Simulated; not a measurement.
Fr III, 85 electrons, occupied as [Xe] 4f14 5d10 6s1 6p5 7s1 (not the ground configuration).

Calculated with a radial shooting solver on a logarithmic mesh with Libxc functionals: scalar-relativistic Kohn-Sham, B86b exchange with PBE correlation, spin-unpolarised, spherical densities, finite nucleus; Fermi nuclear charge, rms radius 5.6951 fm.

Energy parts (eV):
| part | energy |
|---|---|
| total | -659816.50 |
| kinetic | 758982.44 |
| electron-nucleus | -1654900.40 |
| Hartree | 247762.11 |
| exchange-correlation | -11660.64 |

Orbitals (lengths in bohr, moments of r in powers of bohr; r(max) is where P^2 peaks; r(90%) holds 90 % of the orbital's charge):
orbital  occ.  eigenvalue (eV)      <r^2>    r(max)  r(90%)
1s          2        -101339.3  0.0003056  0.008955  0.0273
2s          2        -18559.35   0.004600   0.05253  0.0970
2p          6        -15699.48   0.004005   0.04426  0.0934
3s          2        -4595.344    0.02948    0.1483   0.236
3p          6        -3788.854    0.03102    0.1497   0.245
3d         10        -3026.598    0.02575    0.1221   0.230
4s          2        -1128.880     0.1383    0.3316   0.501
4p          6        -864.7636     0.1597    0.3519   0.542
4d         10        -577.9916     0.1764    0.3561   0.580
4f         14        -266.7338     0.1862    0.3143   0.621
5s          2        -243.8717     0.6283    0.7040    1.06
5p          6        -165.8215     0.8046    0.7824    1.21
5d         10         -79.6115      1.203    0.9057    1.51
6s          1         -48.4055      3.248     1.557    2.43
6p          5         -30.6029      4.865     1.865    2.99
7s          1         -13.9553      16.76     3.602    5.48
6d          0         -13.5476      10.93     2.657    4.58
7p          0          -9.8435      25.82     4.489    6.80

The highest occupied level is 7s at -13.955 eV. The density falls to 0.001 e/bohr^3 at r = 4.66 bohr. Summed over all electrons, <r^2> = 68.59 bohr^2, which gives a Langevin (diamagnetic) susceptibility term of -54.3 x 10^-6 cm^3/mol. The electron density at the nucleus is 4.46e+06 e/bohr^3 (large components only).

The calculation behind this took 0.22 s (wall time) on one thread (processor not recorded).
